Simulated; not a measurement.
## A barrier at the coupled-cluster level

Start structure (C$_{3}$H$_{12}$GaSi, doublet), relaxed at PBE0-D4/def2-TZVP:

H1  (-1.588, 2.012, 0.501)
C2  (-0.644, 1.761, 0.989)
Ga3  (0.407, 0.419, -0.037)
C4  (1.824, -0.625, 0.891)
C5  (0.382, 0.474, -2.026)
Si6  (-1.542, -1.590, 0.146)
H7  (-0.055, 2.683, 1.052)
H8  (-0.849, 1.436, 2.011)
H9  (2.083, -1.541, 0.357)
H10  (2.729, -0.009, 0.940)
H11  (1.549, -0.880, 1.916)
H12  (-0.593, 0.763, -2.423)
H13  (1.105, 1.229, -2.357)
H14  (0.678, -0.477, -2.473)
H15  (-1.748, -1.840, 1.593)
H16  (-0.986, -2.769, -0.563)
H17  (-2.753, -1.046, -0.516)
(Å)

The step: C₃H₁₂GaSi ([CH3][Ga]([CH3])([CH3])[SiH3]) → C₃H₈Ga ([CH2][Ga]([CH3])[CH3]) + SiH₄; bonds formed: H1–Si6; bonds broken: H1–C2, Ga3–Si6. Program: an electronic-structure code. Basis: def2-TZVPP and def2-QZVPP. Cores are frozen in the correlated methods; orbitals are unrestricted. Filled d shells of the heavier atoms are correlated. The def2 sets are not built for correlating such inner shells, so the correlated values are less sure here. Extrapolation: Hartree–Fock as exp(−7.88 √X), correlation as X^−2.97. Energies below are by CCSD(T) at an estimated basis limit (MP2 extrapolated from triple and quadruple zeta, plus CCSD(T) − MP2 in triple zeta).

(1) What are the electronic barrier and the energy of the step, from the start structure to the end structure? (To be estimated.)

The T1 diagnostic stays at or below 0.014. ⟨S²⟩ of the unrestricted Hartree–Fock references: 0.75 to 0.78 (a pure state has 0.75).

Answers

(1) Computed: Barrier 1.037 eV; step energy 0.537 eV (uphill); reverse barrier, their difference, 0.500 eV. Barrier and step energy count from the start structure, the reverse barrier from the end structure.

The saddle point: One imaginary mode of 923i cm⁻¹.
```csv
pair,start (Å),saddle (Å),end (Å)
H1–Si6,3.62,1.62,1.50
H1–C2,1.09,1.56,3.15
Ga3–Si6,2.81,4.18,3.35
```

Zero-point energy (harmonic, PBE0-D4): ZPE is 3.516 eV at the start and 3.357 eV at the saddle, so the barrier goes from 1.037 to 0.878 eV.

Radical steps of this kind take place in plasma deposition and etching.

Labels in which every atom is bracketed show which atoms are joined, not bond orders.

For scale, one of the runs: CCSD(T)/def2-TZVPP, 351 basis functions, launched by `dft run in.yaml --threads 4 --pin off --events-out ev --progress --plain --max-ram 66560MiB --backend cuda --devices 0, --max-vram 37GiB`. The run took 59 s on 4 CPU threads of an AMD EPYC 7R13 and a share of one NVIDIA H100 (shared host), with 0.88 GiB of host memory at its peak.
